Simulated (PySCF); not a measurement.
# How methods differ on the ionisation energy of Hs⁸⁸⁺

Hs⁸⁸⁺ [Ar] 3d2 (3F) → Hs⁸⁹⁺ [Ar] 3d1 (2D), as a difference of total energies. All numbers are calculated (PySCF 2.14, no relativity, point nucleus, in an uncontracted even-tempered set (16 s from 36 bohr⁻², ratio 2.5; 10 p from 46 bohr⁻², ratio 2.5; 7 d from 46 bohr⁻², ratio 2.5; 4 f from 160 bohr⁻², ratio 2.7; 3 g from 240 bohr⁻², ratio 2.7)). Correlated levels: outer shells: [Ne] frozen; virtual orbitals above 40 to 60 times the deepest correlated orbital energy dropped. The calculations carry no spin-orbit coupling.

```csv
method,ionisation energy (eV)
UHF,12926.2
LDA,12921.5
PBE,12924.1
PBE0,12925.0
r2SCAN,12928.6
BLYP,12925.2
BP86,12925.2
MP2 (outer shells),12923.8
SCS-MP2 (outer shells),12923.8
```

Question: How much does correlation contribute at MP2 (outer shells)?

Answer: 12923.8 − (12926.2) = -2.4 eV, measured against UHF.

Spin-orbit coupling is strong in these open shells (close to jj coupling). The scalar numbers leave it out and a first-order estimate fails, so it can dominate the gap to the real levels.

All relativistic terms are absent from these numbers, so their closeness to the reference says little about the methods.

For comparison: 13400 ± 300 eV (theoretical estimate listed by NIST; NIST Atomic Spectra Database, ionization energies).
